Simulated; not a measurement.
Consider the cleavage of the Sn–Al bond: `C[BH][SnH2][AlH2]` + HCl → `C[BH][SnH2][Cl]` + `[AlH3]`.

Computed with an electronic-structure code on PBE0-D4/def2-TZVP structures; ΔE is electronic, products minus reactants. CCSD(T)/CBS adds triple-zeta CCSD(T) − MP2 to the extrapolated MP2 energy (def2 sets, frozen cores). This one scheme is used for every species. DFT in def2-TZVPP. Elements past krypton have def2 core potentials. For Sn outer-core shells are correlated without core-valence functions, which leaves a few kJ/mol of doubt a bond. One conformer a species, not always the lowest.

| level | ΔE (kJ/mol) |
| --- | --- |
| PBE-D4 | -33.2 |
| B97M-V | -65.4 |

**Question.** What does CCSD(T)/CBS give? (Estimate.)

**Answer.** The program gave: -43.8 kJ/mol. The listed levels differ from it by 10.6, -21.6 kJ/mol.

**Question.** What do rigid-rotor, harmonic-oscillator terms from PBE0-D4/def2-TZVP frequencies (298.15 K, 1 bar) make of the CCSD(T)/CBS value? (Best estimate.)

**Answer.** Computed: ΔZPE = -0.5 kJ/mol, ΔH = -47.2 kJ/mol, ΔS = -21 J/(mol·K), ΔG = -41.1 kJ/mol. Modes under 50 cm⁻¹ make the entropy rough.

Largest T1 diagnostic among the species: 0.014.

From BLYP to BHLYP (50 % exact exchange), in def2-TZVPP and without D4, ΔE moves by −9.3 kJ/mol. In def2-TZVPP, CCSD(T) changes the Hartree–Fock value by +32.8 kJ/mol (the triples alone add +2.9 kJ/mol) and MP2 changes it by +29.9 kJ/mol. Leaving LDA and LC-ωPBE aside and taking each functional with its dispersion term where it has one, the values spread over 32.2 kJ/mol, from B97M-V to PBE-D4. LDA lies +11.1 kJ/mol from PBE without D4.

CCSD(T)/CBS has its own doubt, a few kJ/mol and more with outer-core shells, so smaller differences from it don't rank the levels.

Wall-clock times of runs on species here (2 to 12 atoms): PBE-D4/def2-TZVPP single point (4 runs), 0.25 to 3 s each on 2 to 4 threads; LC-wPBE/def2-TZVPP single point (2 runs), 1.5 to 3.2 s each on 4 threads; CCSD(T)/def2-TZVPP single point (4 runs), 0.25 s to 3.9 min each on 2 to 4 threads; PBE0-D4/def2-TZVP vibrational analysis (4 runs), 1.5 s to 3 min each on 2 to 4 threads. They ran on Arm Neoverse V1 or Intel Xeon 6975P-C (where recorded). Some hosts were shared with other jobs. The program was a development build.
